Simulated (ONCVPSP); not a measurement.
Logarithmic derivatives: molybdenum, ONCV

ONCVPSP 4.0.1 input, shortened (lines: element, Z, core and valence counts, functional; n l f; lmax; l rc ep ncon nbas qcut; lloc lpopt rc5 dvloc0; l nproj debl; icmod fcfact rcfact), PBE, scalar-relativistic:

```
  Mo 42.00    7    4        4      upf
    1    0    2.00
    2    0    2.00
    2    1    6.00
    3    0    2.00
    3    1    6.00
    3    2   10.00
    4    0    2.00
    4    1    6.00
    4    2    5.00
    5    0    0.75
    5    1    0.25
    2
    0    2.65    0.00    5    8    1.90
    1    2.35    0.00    5    9    6.00
    2    1.95    0.00    3    8    8.80
    4    5    1.40    6.00
    0    3    3.30
    1    2    1.20
    2    3    2.30
    3    2.75    1.00
```

The phase is arctan(r·R′/R) of the radial function R(r), unwrapped; energies in Ha, scanned from -3 to 5 Ha. A pole is an energy at which the radial function vanishes at the test radius. The pseudo phase is shifted by a multiple of π to meet the all-electron one at the reference energy, and phase errors are pseudo minus all-electron; the curves can meet again beyond the range given. Levels narrower than the energy grid can be missing from the lists of poles.

**Question.** For each channel, where are the poles, and over which energies does the pseudopotential scatter like the atom?

**Answer.**

```json
{"channel": "s", "radius (bohr)": "2.69", "reference energy (Ha)": "-0.16", "poles, all-electron": "-2.36, 1.17", "poles, pseudo": "1.15", "unbroken range about the reference energy with phases within 0.05 rad": "above -2.2", "phase error 1 Ha above the reference energy (rad)": "-0.003"}
{"channel": "p", "radius (bohr)": "2.39", "reference energy (Ha)": "-0.05", "poles, all-electron": "-1.33, 2.67", "poles, pseudo": "-1.33, 2.65", "unbroken range about the reference energy with phases within 0.05 rad": "below 4.4", "phase error 1 Ha above the reference energy (rad)": "-0.000"}
{"channel": "d", "radius (bohr)": "1.98", "reference energy (Ha)": "-0.15", "poles, all-electron": "0.67", "poles, pseudo": "0.67", "unbroken range about the reference energy with phases within 0.05 rad": "the whole range", "phase error 1 Ha above the reference energy (rad)": "-0.000"}
```

Phases in the d channel:

```csv
E (Ha),all-electron,pseudo
-2.98,1.294,1.294
-2.76,1.278,1.278
-2.54,1.259,1.259
-2.32,1.236,1.236
-2.10,1.207,1.207
-1.88,1.170,1.170
-1.66,1.121,1.121
-1.44,1.053,1.053
-1.22,0.950,0.950
-1.00,0.779,0.779
-0.78,0.465,0.465
-0.56,-0.098,-0.098
-0.34,-0.723,-0.723
-0.12,-1.107,-1.107
0.10,-1.315,-1.315
0.32,-1.442,-1.442
0.54,-1.529,-1.529
0.76,-1.597,-1.597
0.98,-1.655,-1.655
1.20,-1.711,-1.711
1.42,-1.769,-1.769
1.64,-1.836,-1.836
1.86,-1.922,-1.922
2.08,-2.041,-2.041
2.30,-2.227,-2.227
2.52,-2.545,-2.545
2.74,-3.061,-3.061
2.96,-3.619,-3.619
3.18,-3.989,-3.989
3.40,-4.200,-4.200
3.62,-4.328,-4.328
3.84,-4.413,-4.413
4.06,-4.473,-4.473
4.28,-4.518,-4.518
4.50,-4.553,-4.553
4.72,-4.582,-4.582
4.94,-4.607,-4.607
```

The ONCVPSP run behind this needed 3.5 s of wall time on one thread (processor not recorded).
